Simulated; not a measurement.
All-electron atom: Bk II in [Rn] 5f9 7s1. Method: Dirac Kohn-Sham, PBEsol, spin-unpolarised, spherical densities, point nucleus; open shells are shared between the two j in proportion to 2j + 1; speed of light set to 205.554 atomic units (1.5 times the physical value, a model run); computed with a radial shooting solver on a logarithmic mesh with Libxc functionals.

Normalised radial functions P(r) = r R(r) (large component), r in bohr:

| r | 5f7/2 | 6d5/2 |
|---|---|---|
| 0.0008348 | 0.0000 | 0.0000 |
| 0.00115 | 0.0000 | 0.0000 |
| 0.001596 | 0.0000 | 0.0000 |
| 0.002198 | 0.0000 | 0.0000 |
| 0.003027 | 0.0000 | 0.0001 |
| 0.004168 | 0.0000 | 0.0002 |
| 0.00574 | 0.0000 | 0.0006 |
| 0.007905 | 0.0001 | 0.0014 |
| 0.01097 | 0.0002 | 0.0033 |
| 0.01511 | 0.0007 | 0.0075 |
| 0.02081 | 0.0022 | 0.0162 |
| 0.02866 | 0.0066 | 0.0325 |
| 0.03947 | 0.0187 | 0.0593 |
| 0.05435 | 0.0486 | 0.0943 |
| 0.07485 | 0.1134 | 0.1210 |
| 0.1039 | 0.2343 | 0.1034 |
| 0.1431 | 0.3940 | 0.0111 |
| 0.1971 | 0.5122 | -0.1209 |
| 0.2714 | 0.4370 | -0.1653 |
| 0.3737 | 0.0662 | -0.0207 |
| 0.5146 | -0.4874 | 0.2043 |
| 0.7144 | -0.9183 | 0.2400 |
| 0.9839 | -0.9760 | -0.0153 |
| 1.355 | -0.7535 | -0.3672 |
| 1.866 | -0.4582 | -0.5905 |
| 2.57 | -0.2241 | -0.6069 |
| 3.539 | -0.0869 | -0.4723 |
| 4.912 | -0.0242 | -0.2759 |
| 6.765 | -0.0044 | -0.1106 |
| 9.316 | -0.0004 | -0.0263 |
| 12.83 | 0.0000 | -0.0030 |

5f7/2: eigenvalue -13.481 eV, 1 radial node at r = 0.389 bohr, <r> = 1.17 bohr, 90 % of the charge inside 1.89 bohr. 6d5/2 (empty): eigenvalue -7.091 eV, 3 radial nodes at r = 0.147, 0.385, 0.970 bohr, <r> = 2.96 bohr, 90 % of the charge inside 4.65 bohr.

Time and hardware: the calculation behind this needed 0.22 s (wall time) on one thread (processor not recorded).
